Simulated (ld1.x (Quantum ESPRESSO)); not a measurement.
# Transferability test, ultrasoft potential for Np

neptunium (Np), ultrasoft, made with ld1.x (Quantum ESPRESSO) 7.5 (PBE, scalar-relativistic). Core [Xe] 4f14 5d10, reference 5f4 6s2 6p6 6d1 7s2 7p0. Waves: 6s (bound): rcut 1.80, rcutus 2.50 bohr; 7s (bound): rcut 1.80, rcutus 2.50 bohr; 6p (bound): rcut 2.30, rcutus 2.85 bohr; 7p (bound, empty): rcut 2.30, rcutus 2.85 bohr; 6d (bound): rcut 2.45, rcutus 3.00 bohr; 6d channel at 3.45 Ry: rcut 2.45, rcutus 3.00 bohr; 5f (bound): rcut 1.05, rcutus 1.15 bohr; 5f channel at 0.8 Ry: rcut 1.05, rcutus 1.15 bohr. Local part: all-electron potential smoothed inside 2.80 bohr (lloc = -2). Core correction: Bessel-smoothed model core, default radius (core density twice the valence density). Augmentation charge: PSQ, radius 0.95 bohr.

Energies are relative to the spin-unpolarised reference configuration 5f4 6s2 6p6 6d1 7s2 7p0; without spin polarisation the order of configurations can differ from experiment. The frozen-core shift is the all-electron ΔE with the core orbitals held at their reference shape minus the fully relaxed ΔE.

```
    valence configuration  charge  ΔE all-electron (eV)  error AE − PS (meV)  frozen-core shift (meV)
  5f4 6s2 6p6 6d1 7s1 7p0      +1                 6.817                 -4.6                     +4.0
  5f4 6s2 6p6 6d1 7s0 7p0      +2                19.071                  -15                      +10
  5f4 6s2 6p6 6d0 7s0 7p0      +3                37.419                  -31                      +16
  5f4 6s2 6p6 6d1 7s0 7p1      +1                10.936                 -9.5                     +5.7
5f4 6s2 6p6 6d1 7s1.5 7p0    +0.5                 2.765                 -1.8                     +1.8
  5f3 6s2 6p6 6d1 7s2 7p0      +1                 9.597                 -5.5                     -9.1
```

Q: What are ΔE and the potential's error for 5f4 6s2 6p6 6d1 7s0 7p2?

A: ΔE = 6.756 eV all-electron; the error (AE − PS) is -7.3 meV.

Levels in the configuration 5f4 6s2 6p6 6d1 7s0 7p1:

```
level  all-electron (eV)  pseudo (eV)
   5f            -11.782      -11.766
   6s            -57.538      -57.568
   6p            -31.536      -31.537
   6d             -8.946       -8.949
   7p             -6.098       -6.099
```

A variational frozen-core shift is positive and of second order in the change. This column holds negative values, so the frozen-core run of ld1.x carries numerical noise or an error of first order here, and the column gives no more than the rough size of the effect.

Time and hardware: the calculation behind this took 3.7 s of wall time on one thread (processor not recorded).
